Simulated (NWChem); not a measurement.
|  | SMILES | formula | geometry optimised at |
|---|---|---|---|
| A | CB1CB(F)O1 | C2H5B2FO | PBE0/def2-SVP |
| B | C[N+]#[C-]->[Au][F] | C2H3AuFN | PBE0/def2-SVP |
| C | [GeH3][B](C)Cl | CH6BClGe | PBE0/def2-SVP |
| D | C[Si](F)(F)Cl | CH3ClF2Si | PBE-D3(BJ)/def2-SVP |

Task: Rank by dipole moment, lowest first, as NWChem gives it at M06-2X/def2-SVP; def2 core potentials past Kr. Flexible species stand in one conformer each, which need not be the lowest.

Result: C (1.36 D), A (2.13 D), D (2.52 D), B (9.76 D)
